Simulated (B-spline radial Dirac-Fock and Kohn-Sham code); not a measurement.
**Electron momentum distribution of Es⁹⁺: Compton profiles**

System: the Es⁹⁺ ion, [Rn] 5f4.

Input of the calculation (task.json; shells as n, l, electrons):

```json
{"items": [{
  "Z": 99,
  "q": 9,
  "cfg": [[1, 0, 2], [2, 0, 2], [2, 1, 6], [3, 0, 2], [3, 1, 6], [3, 2, 10], [4, 0, 2], [4, 1, 6], [4, 2, 10], [4, 3, 14], [5, 0, 2], [5, 1, 6], [5, 2, 10], [5, 3, 4], [6, 0, 2], [6, 1, 6]],
  "A": 252,
  "rrms": 5.8505,
  "do": ["scatter"],
  "s": [0.0, 0.09, 0.11, 0.13, 0.15, 0.18, 0.21, 0.24, 0.29, 0.34, 0.4, 0.47, 0.55, 0.65, 0.76, 0.9, 1.06, 1.24, 1.46, 1.72, 2.03, 2.39, 2.81],
  "pz": [0, 0.1, 0.2, 0.3, 0.4, 0.5, 0.6, 0.8, 1.0, 1.2, 1.4, 1.6, 1.8, 2.0, 2.5, 3.0, 4.0, 5.0, 7.0, 10.0, 15.0, 20.0, 30.0, 40.0, 60.0, 100.0],
  "hv_scatter": [1000, 5000, 8047.8, 20000, 30000, 50000, 100000, 500000]
}]}
```

Run with: `python xray_run.py task.json out`

Model: the impulse approximation on configuration-average Dirac-Fock orbitals. Program: a radial atomic solver. pz is in atomic units of momentum; subshell profiles are per electron, for a selection of subshells; open shells are spread over both j values by their weights.

| pz | J total | J 2p1/2 | J 3p3/2 | J 5f5/2 | J 6p3/2 |
| --- | --- | --- | --- | --- | --- |
| 0.8 | 7.284 | 0.0113 | 0.0346 | 0.119 | 0.267 |
| 1 | 6.941 | 0.0113 | 0.0346 | 0.119 | 0.234 |
| 1.2 | 6.557 | 0.0113 | 0.0346 | 0.118 | 0.191 |
| 1.4 | 6.168 | 0.0113 | 0.0346 | 0.118 | 0.147 |
| 1.6 | 5.804 | 0.0113 | 0.0346 | 0.117 | 0.106 |
| 1.8 | 5.482 | 0.0113 | 0.0345 | 0.116 | 0.0734 |
| 2 | 5.206 | 0.0113 | 0.0345 | 0.113 | 0.0502 |
| 2.5 | 4.657 | 0.0113 | 0.0345 | 0.104 | 0.0267 |
| 3 | 4.168 | 0.0113 | 0.0344 | 0.0885 | 0.0249 |
| 4 | 3.211 | 0.0113 | 0.0340 | 0.0533 | 0.0173 |
| 5 | 2.517 | 0.0113 | 0.0333 | 0.0263 | 0.00657 |
| 7 | 1.840 | 0.0113 | 0.0308 | 0.00514 | 0.00282 |
| 10 | 1.199 | 0.0112 | 0.0240 | 0.00233 | 0.00125 |
| 15 | 0.6027 | 0.0109 | 0.0111 | 0.00149 | 0.000307 |
| 20 | 0.3487 | 0.0102 | 0.00387 | 0.000539 | 0.000199 |
| 30 | 0.1433 | 0.00790 | 0.00152 | 5.67e-05 | 2.56e-05 |
| 40 | 0.07013 | 0.00542 | 0.00134 | 7.07e-06 | 2.09e-05 |
| 60 | 0.02341 | 0.00215 | 0.000464 | < 1e-6 | 8.47e-06 |
| 100 | 0.005795 | 0.000360 | 4.05e-05 | < 1e-6 | < 1e-6 |

Question: What is the peak value J(0), and which subshell contributes most to it?

Answer: J(0) = 7.888. The 6p3/2 subshell gives the largest part, 15 %.

Mean momentum ⟨p⟩ by subshell (a.u.): 1s1/2 129, 2s1/2 45.8, 2p1/2 59.0, 2p3/2 45.1, 3s1/2 22.4, 3p1/2 26.6, 3p3/2 22.4, 3d3/2 26.9, 3d5/2 25.7, 4s1/2 12.0, 4p1/2 13.6, 4p3/2 11.9, 4d3/2 13.4, 4d5/2 12.9, 4f5/2 14.3, 4f7/2 14.0, 5s1/2 6.27, 5p1/2 6.78, 5p3/2 6.00, 5d3/2 6.23, 5d5/2 6.01, 5f5/2 5.57, 5f7/2 5.48, 6s1/2 3.10, 6p1/2 3.26, 6p3/2 2.90.
